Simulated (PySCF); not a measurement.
C₃H₅, charge +1, singlet, geometry from GFN2-xTB (a state made from the parent by changing its charge).

Here is a job for PySCF.
```python
from pyscf import gto, scf

mol = gto.Mole()
mol.atom = '''
    C    -0.69578971    0.49112172   -0.86544132
    C     0.08060792   -0.42817460   -0.19409622
    C     0.62606567   -0.12076032    1.03333018
    H    -1.13234765    0.26451903   -1.83240391
    H    -0.89805254    1.47384322   -0.45108347
    H     0.26404721   -1.40257071   -0.63580060
    H     1.23943974   -0.83337271    1.57453633
    H     0.46160994    0.84446042    1.50199580
'''
mol.basis = 'def2-sv(p)'
mol.charge = 1
mol.verbose = 4
mol.build()

mf = scf.RHF(mol)
mf.kernel()
```

What is the computed nuclear repulsion energy (PySCF with HF/def2-SV(P))?

65.3355 Eh

Estimate the total energy that HF/def2-SV(P) returns for this input.

-116.0892 Eh

Estimate the Mulliken (on the basis functions themselves) charges in atom order that HF/def2-SV(P) returns for this input.

C1 0.01, C2 -0.31, C3 0.01, H4 0.27, H5 0.25, H6 0.24, H7 0.27, H8 0.25

What HOMO energy does HF/def2-SV(P) give?

-17.96 eV
